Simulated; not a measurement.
Neutral krypton, 36 electrons, occupied as [Ar] 3d9 4s2 4p6 5p1 (not the ground configuration). Calculated with a radial shooting solver on a logarithmic mesh with Libxc functionals: scalar-relativistic Kohn-Sham, PBE, spin-polarised, spherical densities, point nucleus; open shells are filled with parallel spins first.

Local quantities along the radius. ELF = 1/(1 + alpha^2) is the electron localisation function; alpha = (tau - tau_W)/tau_unif compares the Pauli kinetic energy density with that of the uniform gas (summed over spins). tau is taken from the large components.

r (bohr),ELF,alpha
0.001911,1.000,0.01988
0.002589,1.000,0.02051
0.003537,1.000,0.02195
0.004833,0.999,0.02454
0.006549,0.999,0.02886
0.008947,0.999,0.03654
0.01222,0.997,0.05076
0.0167,0.994,0.07962
0.02263,0.980,0.1432
0.03092,0.912,0.3111
0.04224,0.637,0.7547
0.05725,0.326,1.437
0.07821,0.378,1.282
0.1068,0.685,0.6788
0.1448,0.786,0.5224
0.1978,0.526,0.9501
0.2703,0.250,1.732
0.3692,0.596,0.8227
0.5004,0.779,0.5328
0.6836,0.582,0.8478
0.9339,0.189,2.074
1.266,0.564,0.8798
1.729,0.850,0.4204
2.362,0.705,0.6470
3.201,0.104,2.932
4.374,0.030,5.651
5.975,0.393,1.242
8.163,0.423,1.169
11.06,0.183,2.111
15.11,0.020,7.054
20.65,0.000,55.54

On this mesh the ELF has minima near r = 0.067, 0.27, 0.93, 3.8 bohr, which separate the shells, and maxima near 0.14 (0.79), 0.50 (0.78), 1.7 (0.85), 7.0 (0.46).

Self-consistent cycle (total energy in hartree, residual of the potential): 1: -2786.533262, 2e+00; 2: -2786.778624, 2e+00; 3: -2786.929080, 2e-01; 4: -2786.932677, 3e-02; 5: -2786.932612, 4e-03; 6: -2786.932550, 9e-04; 7: -2786.932549, 1e-03; 8: -2786.932551, 1e-04; 9: -2786.932551, 2e-05; 10: -2786.932551, 3e-05; 11: -2786.932551, 2e-06; 12: -2786.932551, 6e-07; 13: -2786.932551, 2e-07; 14: -2786.932551, 3e-08; 15: -2786.932551, 2e-08; 16: -2786.932551, 3e-09.

The calculation behind this needed 0.24 s (wall time) on one thread of Intel Xeon Platinum 8488C. The host was shared with other jobs, which can slow a run.
